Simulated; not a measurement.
All-electron atom: U63+ in [Ar] 3d10 4s1 (the NIST ground configuration). All-electron calculation, non-relativistic Kohn-Sham, TPSS, spin-polarised, spherical densities, point nucleus; open shells are filled with parallel spins first (spin-orbit coupling, left out, can overturn this in heavy ions); meta-GGA in the generalised Kohn-Sham scheme; relativity is left out, which matters for an element this heavy. Program: a radial shooting solver on a logarithmic mesh with Libxc functionals.

Normalised radial functions P(r) = r R(r), r in bohr:

```
   r/bohr * 3p down (the largest magnitude, 2.72, reaches the edge; | marks zero)
0.0008769                             *
 0.001115                             *
 0.001417                             *
 0.001802                             *
 0.002272                             *
 0.002888                             |*
 0.003672                             |*
 0.004668                             |*
 0.005886                             | *
 0.007483                             |  *
 0.009513                             |    *
  0.01209                             |      *
  0.01525                             |        *
  0.01939                             |           *
  0.02465                             |              *
  0.03133                             |                *
  0.03951                             |               *
  0.05023                             |            *
  0.06386                             |   *
  0.08118                      *      |
   0.1024          *                  |
   0.1301  *                          |
   0.1654  *                          |
   0.2103         *                   |
   0.2652                  *          |
   0.3372                         *   |
   0.4286                            *|
   0.5449                             *
   0.6872                             *
   0.8736                             *
```

3p down: eigenvalue -7706.0 eV, 1 radial node at r = 0.0705 bohr, <r> = 0.158 bohr, 90 % of the charge inside 0.233 bohr.

The calculation behind this took 0.11 s of wall time on one thread (processor not recorded).
